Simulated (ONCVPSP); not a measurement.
LDA (Perdew-Wang 92) ONCV dataset for Ac, scalar-relativistic all-electron reference.

ONCVPSP 4.0.1 was run on this input:

```
# ATOM AND REFERENCE CONFIGURATION
# atsym  z   nc   nv     iexc    psfile
  Ac 89.00   13    5  -001012      upf
#
#   n    l    f
    1    0    2.00
    2    0    2.00
    2    1    6.00
    3    0    2.00
    3    1    6.00
    3    2   10.00
    4    0    2.00
    4    1    6.00
    4    2   10.00
    4    3   14.00
    5    0    2.00
    5    1    6.00
    5    2   10.00
    6    0    2.00
    6    1    6.00
    6    2    1.00
    7    0    1.75
    7    1    0.25
#
# PSEUDOPOTENTIAL AND OPTIMIZATION
# lmax
    3
#
#   l,   rc,      ep,       ncon, nbas, qcut
    0    2.70    0.00    4    9    5.40
    1    3.20    0.00    4    7    4.10
    2    4.00    0.00    4    9    3.30
    3    3.65    0.45    4    7    2.60
#
# LOCAL POTENTIAL
# lloc, lpopt,  rc(5),   dvloc0
    4    5    2.55    1.00
#
# VANDERBILT-KLEINMAN-BYLANDER PROJECTORs
# l, nproj, debl
    0    2    1.10
    1    2    1.10
    2    2    1.30
    3    2    3.80
#
# MODEL CORE CHARGE
# icmod, fcfact, rcfact
    0    0.00    0.00
#
# LOG DERIVATIVE ANALYSIS
# epsh1, epsh2, depsh
   -3.00    5.00    0.02
#
# OUTPUT GRID
# rlmax, drl
    6.00    0.01
#
# TEST CONFIGURATIONS
# ncnf
    4
# nvcnf
#   n    l    f
    5
    6    0    2.00
    6    1    6.00
    6    2    1.00
    7    0    2.00
    7    1    0.00
#
    5
    6    0    2.00
    6    1    6.00
    6    2    1.00
    7    0    1.00
    7    1    0.00
#
    5
    6    0    2.00
    6    1    6.00
    6    2    1.00
    7    0    0.00
    7    1    0.00
#
    5
    6    0    1.00
    6    1    6.00
    6    2    1.00
    7    0    2.00
    7    1    0.00
#
```

Command:

```bash
oncvpsp.x < Ac.dat > Ac.out
```

Output (shortened: citation, most of the input echo, consistency checks and plot data are left out):

```
ONCVPSP  (Optimized Norm-Conservinng Vanderbilt PSeudopotential)
scalar-relativistic version 4.0.1

#   n    l    f        energy (Ha)
    1    0    2.00    -3.9338078E+03
    2    0    2.00    -7.2626574E+02
    2    1    6.00    -6.0983352E+02
    3    0    2.00    -1.8110334E+02
    3    1    6.00    -1.4851692E+02
    3    2   10.00    -1.1882837E+02
    4    0    2.00    -4.4976179E+01
    4    1    6.00    -3.4321096E+01
    4    2   10.00    -2.3127624E+01
    4    3   14.00    -1.1076193E+01
    5    0    2.00    -9.6730012E+00
    5    1    6.00    -6.4476401E+00
    5    2   10.00    -2.9591965E+00
    6    0    2.00    -1.5129200E+00
    6    1    6.00    -7.5635326E-01
    6    2    1.00    -9.6503982E-02
    7    0    1.75    -1.5776307E-01
    7    1    0.25    -5.2226932E-02

Reference configufation results
  iterations    25
  all-electron total energy (Ha)   -2.56907853D+04

Begin loop to  construct optimized pseudo wave functions
and semi-local pseudopoentials for all angular momenta

Calculating optimized projector #   1

 for l=   0

    Fraction of norm inside rc  0.969954
    Optimizing pswf for qcut=   5.40 a_B^-1,  ecut=  14.57 Ha
    Residual kinetic energy error=  3.70D-08 Ha

    Energy error per electron        Cutoff
         Ha          eV             Ha
         0.01000     0.27211        6.33
         0.00100     0.02721        8.61
         0.00010     0.00272       10.43
         0.00001     0.00027       11.85

Calculating optimized projector #   2

 for l=   0

    Fraction of norm inside rc  0.104018
    Optimizing pswf for qcut=   5.40 a_B^-1,  ecut=  14.57 Ha
    Residual kinetic energy error=  8.92D-08 Ha

    Energy error per electron        Cutoff
         Ha          eV             Ha
         0.01000     0.27211        5.12
         0.00100     0.02721        8.14
         0.00010     0.00272       10.28
         0.00001     0.00027       11.92

Calculating optimized projector #   1

 for l=   1

    Fraction of norm inside rc  0.951226
    Optimizing pswf for qcut=   4.10 a_B^-1,  ecut=   8.39 Ha
    Residual kinetic energy error=  1.88D-07 Ha

    Energy error per electron        Cutoff
         Ha          eV             Ha
         0.01000     0.27211        3.11
         0.00100     0.02721        4.07
         0.00010     0.00272        4.86
         0.00001     0.00027        5.52

Calculating optimized projector #   2

 for l=   1

    Fraction of norm inside rc  0.052219
    Optimizing pswf for qcut=   4.10 a_B^-1,  ecut=   8.39 Ha
    Residual kinetic energy error=  1.16D-06 Ha

    Energy error per electron        Cutoff
         Ha          eV             Ha
         0.01000     0.27211        2.11
         0.00100     0.02721        3.20
         0.00010     0.00272        4.05
         0.00001     0.00027        6.35

   Wellstate for l =  2  n =  9
     eigenvalue =   1.2035
     asymptotic potential =   1.7035
     half-point radius =  7.8339

Calculating optimized projector #   1

 for l=   2

    Fraction of norm inside rc  0.698698
    Optimizing pswf for qcut=   3.30 a_B^-1,  ecut=   5.46 Ha
    Residual kinetic energy error=  2.23D-06 Ha

    Energy error per electron        Cutoff
         Ha          eV             Ha
         0.01000     0.27211        2.53
         0.00100     0.02721        3.53
         0.00010     0.00272        4.39
         0.00001     0.00027        5.31

Calculating optimized projector #   2

 for l=   2

    Fraction of norm inside rc  0.239830
    Optimizing pswf for qcut=   3.30 a_B^-1,  ecut=   5.46 Ha
    Residual kinetic energy error=  6.66D-05 Ha

    Energy error per electron        Cutoff
         Ha          eV             Ha
         0.01000     0.27211        3.45
         0.00100     0.02721        4.60
         0.00010     0.00272        5.53
         0.00001     0.00027        8.01

WARNING wellstate: localized bound state found for n= 5 l= 3
WARNING this state with energy -0.01585731
WARNING will be used for the first projector

   Wellstate for l =  3  n = 10
     eigenvalue =   3.7841
     asymptotic potential =   4.2841
     half-point radius =  6.0486

Calculating optimized projector #   1

 for l=   3

    Fraction of norm inside rc  0.887399
    Optimizing pswf for qcut=   2.60 a_B^-1,  ecut=   3.37 Ha
    Residual kinetic energy error=  2.36D-01 Ha

    Energy error per electron        Cutoff
         Ha          eV             Ha
         0.01000     0.27211       13.26
         0.00100     0.02721       16.39
         0.00010     0.00272       23.52

Calculating optimized projector #   2

 for l=   3

    Fraction of norm inside rc  0.201422
    Optimizing pswf for qcut=   2.60 a_B^-1,  ecut=   3.37 Ha
    Residual kinetic energy error=  1.20D+00 Ha

    Energy error per electron        Cutoff
         Ha          eV             Ha
         0.01000     0.27211        5.66
         0.00100     0.02721       13.77
         0.00010     0.00272       19.23
         0.00001     0.00027       24.89

Construct Vanderbilt / Kleinmman-Bylander projectors

B matrix Hermiticity error, ll=   0
   1   2    1.1513E-04

  Orthonormal projector coefficients  4.3814E+00 -4.2490E-01

B matrix Hermiticity error, ll=   1
   1   2    3.1753E-05

  Orthonormal projector coefficients  7.9376E-01 -1.6127E-01

B matrix Hermiticity error, ll=   2
   1   2    4.4433E-05

  Orthonormal projector coefficients  1.5064E+00  2.2913E-01

B matrix Hermiticity error, ll=   3
   1   2    2.8389E-04

  Orthonormal projector coefficients -1.9126E+00  9.0282E-01

Pseudoatom total energy  -29.978418

Diagnostic tests using Vanderbilt-Kleinman-Bylander pseudopotentials
  1 or more projectors used as specified by nproj input data

   l    rcore       rmatch      e in        delta e   norm test  slope test

   0   2.7000004   2.7819783  -1.5129200   0.0000005   1.0001424   1.0001349
   0   2.7000004   2.7819783  -0.1577631   0.0000008   1.0000181   1.0000149

   1   3.2114804   3.3089879  -0.7563533   0.0000001   1.0000897   1.0000887
   1   3.2114804   3.3089879  -0.0522269   0.0000005   1.0000137   1.0000118

   2   4.0071035   4.1287678  -0.0965040   0.0000001   1.0000197   1.0000235
   2   4.0071035   4.1287678   1.2034960   0.0000048   1.0001102   1.0001102

   3   3.6632018   3.7744246  -0.0158573   0.0000000   0.9996238   0.9996246
run_diag: lschvkbbe ERROR   2   7   3  60  3.78414269E+00  4.21255696E+00
   3   3.6632018   3.7744246   3.7841427   0.4284143   0.6984015   4.0743020

 Testing for bound ghosts
   n   l    E NL Schr. Eq   E Basis Diag.   E Cutoff

   1   0       -1.512920       -1.512919     48.23
   2   0       -0.157762       -0.148940     48.23

   2   1       -0.756353       -0.756353     21.78
   3   1       -0.052226       -0.036211     21.78

   3   2       -0.096504       -0.096351     27.61

   4   3       -0.015857       -0.015482     22.10

 Testing for highly-localized positive-energy ghosts
       l    <radius>/rc     E Basis Diag.   E Cutoff

Test configuration 0

   n   l     f        eae           eps        diff
   1   0  2.0000-3933.80782655
   2   0  2.0000 -726.26574488
   2   1  6.0000 -609.83351947
   3   0  2.0000 -181.10333675
   3   1  6.0000 -148.51691623
   3   2 10.0000 -118.82837324
   4   0  2.0000  -44.97617882
   4   1  6.0000  -34.32109583
   4   2 10.0000  -23.12762353
   4   3 14.0000  -11.07619321
   5   0  2.0000   -9.67300118
   5   1  6.0000   -6.44764011
   5   2 10.0000   -2.95919653
   6   0  2.0000   -1.51291998   -1.51291952    4.56D-07
   6   1  6.0000   -0.75635326   -0.75635320    6.60D-08
   6   2  1.0000   -0.09650398   -0.09650388    9.99D-08
   7   0  1.7500   -0.15776307   -0.15776229    7.81D-07
   7   1  0.2500   -0.05222693   -0.05222648    4.50D-07

    Total energies and differences
      AE_ref= -2.56907853D+04  AE_tst= -2.56907853D+04  dif=  0.00D+00
      PS_ref= -2.99784178D+01  PS_tst= -2.99784178D+01  dif= -3.55D-15
      PSP excitation error=  3.55D-15

Test configuration 1

   n   l     f        eae           eps        diff
   1   0  2.0000-3933.79509404
   2   0  2.0000 -726.25305520
   2   1  6.0000 -609.82083695
   3   0  2.0000 -181.09062172
   3   1  6.0000 -148.50420240
   3   2 10.0000 -118.81566312
   4   0  2.0000  -44.96345944
   4   1  6.0000  -34.30837850
   4   2 10.0000  -23.11490863
   4   3 14.0000  -11.06347787
   5   0  2.0000   -9.66032507
   5   1  6.0000   -6.43498270
   5   2 10.0000   -2.94657981
   6   0  2.0000   -1.50046330   -1.50043835    2.49D-05
   6   1  6.0000   -0.74421212   -0.74420912    3.00D-06
   6   2  1.0000   -0.08721579   -0.08722585   -1.01D-05
   7   0  2.0000   -0.15014197   -0.15013735    4.62D-06

    Total energies and differences
      AE_ref= -2.56907853D+04  AE_tst= -2.56908115D+04  dif= -2.62D-02
      PS_ref= -2.99784178D+01  PS_tst= -3.00046203D+01  dif= -2.62D-02
      PSP excitation error=  2.08D-06

Test configuration 2

   n   l     f        eae           eps        diff
   1   0  2.0000-3934.01256516
   2   0  2.0000 -726.46999675
   2   1  6.0000 -610.03777545
   3   0  2.0000 -181.30758877
   3   1  6.0000 -148.72116692
   3   2 10.0000 -119.03259605
   4   0  2.0000  -45.18039089
   4   1  6.0000  -34.52529446
   4   2 10.0000  -23.33180333
   4   3 14.0000  -11.28036998
   5   0  2.0000   -9.87690752
   5   1  6.0000   -6.65144054
   5   2 10.0000   -3.16274739
   6   0  2.0000   -1.71533214   -1.71574113   -4.09D-04
   6   1  6.0000   -0.95741846   -0.95762782   -2.09D-04
   6   2  1.0000   -0.28070114   -0.28064665    5.45D-05
   7   0  1.0000   -0.32789925   -0.32793312   -3.39D-05

    Total energies and differences
      AE_ref= -2.56907853D+04  AE_tst= -2.56905744D+04  dif=  2.11D-01
      PS_ref= -2.99784178D+01  PS_tst= -2.97673859D+01  dif=  2.11D-01
      PSP excitation error= -7.31D-05

Test configuration 3

   n   l     f        eae           eps        diff
   1   0  2.0000-3934.26520788
   2   0  2.0000 -726.72191275
   2   1  6.0000 -610.28968209
   3   0  2.0000 -181.55947982
   3   1  6.0000 -148.97305143
   3   2 10.0000 -119.28444915
   4   0  2.0000  -45.43215113
   4   1  6.0000  -34.77702066
   4   2 10.0000  -23.58349255
   4   3 14.0000  -11.53205035
   5   0  2.0000  -10.12794057
   5   1  6.0000   -6.90222054
   5   2 10.0000   -3.41297542
   6   0  2.0000   -1.96280337   -1.96372915   -9.26D-04
   6   1  6.0000   -1.20125093   -1.20174082   -4.90D-04
   6   2  1.0000   -0.49815289   -0.49793803    2.15D-04

    Total energies and differences
      AE_ref= -2.56907853D+04  AE_tst= -2.56901510D+04  dif=  6.34D-01
      PS_ref= -2.99784178D+01  PS_tst= -2.93438088D+01  dif=  6.35D-01
      PSP excitation error= -2.48D-04

Test configuration 4

   n   l     f        eae           eps        diff
   1   0  2.0000-3934.24093039
   2   0  2.0000 -726.69436911
   2   1  6.0000 -610.26210179
   3   0  2.0000 -181.53121646
   3   1  6.0000 -148.94474269
   3   2 10.0000 -119.25609585
   4   0  2.0000  -45.40264064
   4   1  6.0000  -34.74725244
   4   2 10.0000  -23.55348241
   4   3 14.0000  -11.50192661
   5   0  2.0000  -10.09251471
   5   1  6.0000   -6.86443015
   5   2 10.0000   -3.36876608
   6   0  1.0000   -1.87544678   -1.87980466   -4.36D-03
   6   1  6.0000   -1.08805797   -1.09216282   -4.10D-03
   6   2  1.0000   -0.35107409   -0.34891498    2.16D-03
   7   0  2.0000   -0.37115922   -0.37155967   -4.00D-04

    Total energies and differences
      AE_ref= -2.56907853D+04  AE_tst= -2.56891292D+04  dif=  1.66D+00
      PS_ref= -2.99784178D+01  PS_tst= -2.83192684D+01  dif=  1.66D+00
      PSP excitation error= -3.00D-03
```

The run took about 12 s on one core of a shared server CPU.
